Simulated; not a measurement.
Valence configurations of Rn3+. All-electron calculation, scalar-relativistic Kohn-Sham, PBE, spin-polarised, spherical densities, point nucleus; open shells are filled with parallel spins first (spin-orbit coupling, left out, can overturn this in heavy ions). Program: a radial shooting solver on a logarithmic mesh with Libxc functionals. Energies are relative to [Hg] 6p3; eigenvalues in eV for spin up.

valence                     E (eV)  moment (Bohr magnetons)    e(4f)    e(5d)    e(6p)    e(6s)
[Hg] 6p3                     0.000                        3  -248.14  -77.486  -35.635  -51.885
[Xe] 4f14 5d10 6s1.5 6p3.5   8.283                        3  -249.05  -78.333  -36.016  -52.429
[Xe] 4f14 5d10 6p5          34.902                        1  -251.80  -80.600  -36.539        -
[Xe] 4f14 5d9 6s2 6p4       45.286                        3  -255.74  -83.195  -37.119  -54.279
[Xe] 4f14 5d9 6s1.5 6p4.5   53.889                        3  -256.64  -84.016  -37.483  -54.804
[Xe] 4f13 5d10 6s2 6p4      224.82                        3  -272.11  -85.361  -37.363  -54.670
[Xe] 4f13 5d10 6s1 6p5      242.33                        3  -273.90  -87.007  -38.091  -55.720
[Xe] 4f13 5d10 6p6          260.85                        1  -275.63  -88.348  -38.149        -
[Xe] 4f13 5d9 6s1 6p6       293.56                        3  -281.57  -92.706  -39.486  -58.012
[Xe] 4f12 5d10 6s2 6p5      469.80                        3  -296.62  -93.376  -39.029  -57.392

NIST lists [Hg] 6p3 as the ground configuration; this level of theory agrees among the configurations tried. The energies are those of spherical high-spin densities, not of single terms.

Cost: 10 timed runs behind this took 0.3 to 0.32 s of wall time each (median 0.31 s), on one thread (processor not recorded).
